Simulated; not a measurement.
Problem. The curium ion Cm+, configuration [Hg] 5f7 6p4 7s2 6f2 (not the ground configuration). Method: scalar-relativistic Kohn-Sham, PBE, spin-polarised, spherical densities, finite nucleus; open shells are filled with parallel spins first (spin-orbit coupling, left out, can overturn this in heavy ions); Fermi nuclear charge, rms radius 5.8153 fm; computed with a radial shooting solver on a logarithmic mesh with Libxc functionals. Some entries of the table are withheld. Estimate them.

| orbital | occ. | eigenvalue (hartree) | r(max) (bohr) |
|---|---|---|---|
| 1s up | 1 | -4730.577 | 0.007511 |
| 1s down | 1 | -4730.573 | 0.007511 |
| 2s up | 1 | -900.0816 | 0.04519 |
| 2s down | 1 | -900.0791 | 0.04519 |
| 2p up | 3 | -736.7767 | 0.03909 |
| 2p down | 3 | -736.7732 | 0.03909 |
| 3s up | 1 | -231.1125 | 0.1283 |
| 3s down | 1 | -231.0781 | 0.1282 |
| 3p up | 3 | -186.2191 | 0.1321 |
| 3p down | 3 | -186.1827 | 0.1321 |
| 3d up | 5 | -149.6784 | 0.1082 |
| 3d down | 5 | -149.6495 | 0.1082 |
| 4s up | 1 | -61.06225 | 0.2849 |
| 4s down | 1 | -61.03830 | 0.2849 |
| 4p up | 3 | -46.41386 | 0.3065 |
| 4p down | 3 | -46.39337 | 0.3065 |
| 4d up | 5 | -32.51827 | 0.3091 |
| 4d down | 5 | -32.49553 | 0.3092 |
| 4f up | 7 | -18.11900 | 0.2662 |
| 4f down | 7 | -18.08443 | 0.2664 |
| 5s up | 1 | -14.59035 | 0.5858 |
| 5s down | 1 | -14.48041 | 0.5848 |
| 5p up | 3 | -9.97828 | 0.6531 |
| 5p down | 3 | -9.83783 | 0.6515 |
| 5d up | 5 | -5.34610 | 0.7327 |
| 5d down | 5 | -5.17397 | 0.7296 |
| 6s up | 1 | -2.93443 | 1.226 |
| 6s down | 1 | -2.72077 | 1.226 |
| 6p up | 3 | -1.76895 | 1.452 |
| 6p down | 1 | -1.58594 | 1.465 |
| 5f up | 7 | (1) | 0.9160 |
| 5f down | 0 | (2) | 0.9073 |
| 7s up | 1 | (3) | 2.757 |
| 7s down | 1 | (4) | 2.832 |
| 6f up | 2 | (5) | 4.834 |

Solution. 
(1) 5f up eigenvalue (hartree): -1.13027
(2) 5f down eigenvalue (hartree): -0.92982
(3) 7s up eigenvalue (hartree): -0.64080
(4) 7s down eigenvalue (hartree): -0.58608
(5) 6f up eigenvalue (hartree): -0.12552

The calculation behind this took 0.46 s of wall time on one thread (processor not recorded).
